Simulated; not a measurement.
Rf2+, configuration [Rn] 5f14 7s2.

Method: Dirac Kohn-Sham, PBE, spin-unpolarised, spherical densities, point nucleus; computed with a radial shooting solver on a logarithmic mesh with Libxc functionals.

Energy parts (hartree):
part                        energy
total                  -38778.2391
kinetic                 52042.5557
electron-nucleus      -104300.7587
Hartree                 14086.2926
exchange-correlation     -606.3288

Orbitals (lengths in bohr, moments of r in powers of bohr; <r^-3> diverges for s and p1/2; r(max) is where P^2 peaks):
orbital,occ.,eigenvalue (hartree),<r^-3>,r(max),<r^2>
1s1/2,2,-5799.180,-,0.006307,0.0001798
2s1/2,2,-1138.222,-,0.03963,0.002595
2p1/2,2,-1100.609,-,0.02710,0.001733
2p3/2,4,-835.6269,55700,0.03777,0.002888
3s1/2,2,-298.5452,-,0.1130,0.01696
3p1/2,2,-281.6863,-,0.1038,0.01505
3p3/2,4,-218.6850,14600,0.1247,0.02106
3d3/2,4,-193.8095,2630,0.09488,0.01555
3d5/2,6,-182.1465,1863,0.1002,0.01710
4s1/2,2,-81.83672,-,0.2505,0.07693
4p1/2,2,-74.02457,-,0.2456,0.07566
4p3/2,4,-56.62251,4121,0.2846,0.1007
4d3/2,4,-44.80687,715.3,0.2708,0.09712
4d5/2,6,-41.80650,490.4,0.2813,0.1045
4f5/2,6,-26.24137,129.6,0.2329,0.09259
4f7/2,8,-25.38891,119.0,0.2374,0.09595
5s1/2,2,-19.89668,-,0.5055,0.3084
5p1/2,2,-16.61505,-,0.5144,0.3266
5p3/2,4,-11.95429,1095,0.5906,0.4352
5d3/2,4,-7.28258,165.5,0.6198,0.5149
5d5/2,6,-6.60462,110.9,0.6429,0.5580
6s1/2,2,-3.52082,-,1.047,1.450
6p1/2,2,-2.50322,-,1.125,1.766
6p3/2,4,-1.73687,166.1,1.339,2.583
5f5/2,6,-1.37674,17.56,0.7355,1.025
5f7/2,8,-1.26675,15.62,0.7512,1.093
7s1/2,2,-0.74696,-,2.542,8.917
6d3/2,0,-0.69812,12.51,1.758,5.413
6d5/2,0,-0.64886,7.896,1.863,6.061
7p1/2,0,-0.54142,-,2.972,12.42
7p3/2,0,-0.44610,22.48,3.520,16.90

The highest occupied level is 7s1/2 at -20.326 eV. The density falls to 0.001 e/bohr^3 at r = 4.25 bohr. Summed over all electrons, <r^2> = 61.29 bohr^2, which gives a Langevin (diamagnetic) susceptibility term of -48.5 x 10^-6 cm^3/mol.

Timing: the run behind this needed 0.32 s of wall time on one thread (processor not recorded).
